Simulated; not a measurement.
Dispersion coefficients C6 (hartree bohr^6) between ground-configuration atoms and ions, from the Casimir-Polder integral (3/pi) of alpha_A(iw) alpha_B(iw). Method: scalar-relativistic Kohn-Sham, LB94 model potential, spin-polarised, spherical densities, finite nucleus; open shells are filled with parallel spins first (spin-orbit coupling, left out, can overturn this in heavy ions); Fermi nuclear charge, rms radius of each element as measured or else 0.836 A^(1/3) + 0.57 fm; computed with a radial shooting solver on a logarithmic mesh with Libxc functionals. Response by self-consistent Sternheimer equations with the Hartree and adiabatic LDA kernel, the relativistic mass of each level held fixed and spin-orbit coupling left out. For heavy and open-shell atoms this level of theory can miss by tens of per cent.

| C6 | La | Md+ | Cs+ | In+ | W+ | Dy+ |
|---|---|---|---|---|---|---|
| La | 2454 |  |  |  |  |  |
| Md+ | 765.9 | 276.5 |  |  |  |  |
| Cs+ | 465.4 | 187.5 | 138.2 |  |  |  |
| In+ | 492.9 | 185.9 | 130.4 | 126.9 |  |  |
| W+ | 713.4 | 260.6 | 179.1 | 176.5 | 247.0 |  |
| Dy+ | 966.8 | 323.0 | 207.1 | 212.3 | 302.5 | 393.0 |

Static polarisabilities (bohr^3): La ([Xe] 5d1 6s2) 151.0, Md+ ([Rn] 5f13 7s1) 34.44, Cs+ ([Xe]) 15.98, In+ ([Kr] 4d10 5s2) 19.48, W+ ([Xe] 4f14 5d4 6s1) 30.09, Dy+ ([Xe] 4f10 6s1) 51.64. The combination rule 2 Ca Cb / ((alpha_b/alpha_a) Ca + (alpha_a/alpha_b) Cb) gives 970.0 for La-Dy+, against 966.8 from the integral.

Cost: 6 timed runs behind this took 2.3 to 4.4 s of wall time each (median 3.1 s), on one thread (processor not recorded).
